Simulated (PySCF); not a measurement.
Telling isomers of C$_{4}$H$_{9}$PSi apart by NMR

- shielding tensors at PBE0/pcSseg-1 (GIAO)
- GFN2-xTB structure
- run in PySCF
- no solvent, averaged over atoms made equivalent by symmetry, fast rotation or ring inversion, no relativistic terms, one computed conformer

Shifts are taken against calculated references (same method and geometry level): TMS for ¹H, ¹³C. Splittings of carbon signals by F and P are missing where no couplings were computed. Where no couplings were computed, multiplicities follow the n + 1 count of equivalent neighbours, and m marks all less simple cases (inequivalent or close neighbours, rings, F or P nearby). Shifts are as computed. Against solution values, carbons near 30 ppm lie about +3 ppm off and those near 130 ppm about +5 ppm (rms about the fit 2.1 ppm; single classes can miss by 10 ppm). Of 1328 compounds with measured shifts, 309 miss one by over three times the rms of a fit or turn the order of signals round; such compounds aren't used in these exercises. Signals without a measured value on file couldn't be tested in this way; 1H shifts scatter by 0.2 ppm about their fit, and single ones miss by 0.5 ppm.

(1) Tabulate the signals of `C[Si](C)(C)C#P`, `C=CC(=C)[SiH2]P` and their relative energies.

(2) What is the quickest way to tell C[Si](C)(C)C#P from C=CC(=C)[SiH2]P?

## Answers

(1) 
```json
{"SMILES": "C[Si](C)(C)C#P", "carbon types": "1×C 3×CH3", "δC": "218.2, 1.4", "δH": "0.22 (s, 9H)", "E rel. (kcal/mol)": "0.0"}
{"SMILES": "C=CC(=C)[SiH2]P", "carbon types": "1×C 1×CH 2×CH2", "δC": "150.1, 149.6, 142.2, 124.6", "δH": "6.88 (m, 1H), 6.27 (m, 1H), 5.90 (m, 1H), 5.56 (m, 1H), 5.54 (m, 1H), 4.86 (m, 2H), 1.03 (m, 2H)", "E rel. (kcal/mol)": "27.8"}
```

Energies are electronic energies at PBE0/pcSseg-1 on these geometries, without zero-point or thermal terms, each for the one conformer computed, which needn't be the lowest.

(2) Count the carbon signals: 2 against 4. The first has a carbon bonded to P, Si (C) at 218.2 ppm, the second an alkene CH at 150.1 ppm. In the proton spectra the most deshielded non-exchanging signals are 0.22 (s, 9H) and 6.88 (m, 1H).

Of two timed runs behind this (PBE0/pcSseg-1 NMR shielding; inputs of 15 atoms), the shorter took 19 s of wall time and the longer 45 s, on one thread of Arm Neoverse N1 or Arm Neoverse V1. The hosts were shared with other jobs.
